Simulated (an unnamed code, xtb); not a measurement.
## Relaxing a trial structure of C2H6F2Ge

The starting geometry of this gas-phase singlet has its atoms placed at random.

```xyz
11

C    -0.3369   -1.1775    0.9924
C    -0.1564    1.9008    1.1844
F    -0.4209   -1.9414   -0.4222
F    -1.7436   -0.7644   -0.7020
Ge   -0.2273   -0.0741   -0.7605
H     0.2543   -0.9032   -1.7904
H    -1.8747    0.7751    0.0375
H     1.0880   -1.6824   -1.3654
H    -1.3613    1.9785    0.7468
H     1.2118    0.6565   -1.8602
H     1.5213   -0.6522   -0.5617
```

Problem. Guess where an optimisation with r2SCAN-D4/def2-SVP ends from this start.

Solution. It ends as `F[CH2][GeH2][CH2]F`. Distances that change by over a tenth: C2–H9 (1.28 → 1.11 Å). Contacts that open: F3–Ge5 (1.91 → 2.76 Å), F4–Ge5 (1.67 → 2.76 Å), Ge5–H11 (1.85 → 2.58 Å). Contacts that close: C1–F3 (1.61 → 1.38 Å), C1–H8 (2.80 → 1.10 Å), C1–H11 (2.48 → 1.11 Å), C2–F4 (3.63 → 1.38 Å), C2–Ge5 (2.77 → 1.97 Å), C2–H7 (2.35 → 1.10 Å), Ge5–H10 (1.95 → 1.54 Å).

The energy falls by 23.50 eV over 44 steps:

| step | E − E(last) (eV) |
| --- | --- |
| 1 | 23.502 |
| 6 | 10.204 |
| 11 | 8.281 |
| 15 | 7.324 |
| 20 | 4.522 |
| 25 | 4.440 |
| 30 | 4.349 |
| 34 | 1.073 |
| 39 | 0.002 |
| 44 | 0.000 |

Final geometry (Å):

| atom | x (Å) | y (Å) | z (Å) |
| --- | --- | --- | --- |
| C | 0.8916 | -1.4013 | -0.2558 |
| C | -1.3456 | 0.8933 | 0.0588 |
| F | -0.0464 | -2.3981 | -0.0472 |
| F | -2.3398 | -0.0473 | 0.2700 |
| Ge | 0.0253 | 0.1344 | -1.1373 |
| H | -0.6524 | -0.3488 | -2.4257 |
| H | -1.7939 | 1.8009 | -0.3842 |
| H | 1.7116 | -1.8002 | -0.8799 |
| H | -0.9034 | 1.1752 | 1.0319 |
| H | 1.0849 | 1.2095 | -1.4492 |
| H | 1.3225 | -1.1020 | 0.7172 |

From the same start GFN2-xTB ends elsewhere, in pieces: C2H4F2Ge + H2.

From so rough a start the end depends on the optimiser's path, so another program may land elsewhere. No frequencies were run, so the end isn't proven a minimum. Run with the unnamed code, 2.1 min on 2 threads of Arm Neoverse V2 (shared host).
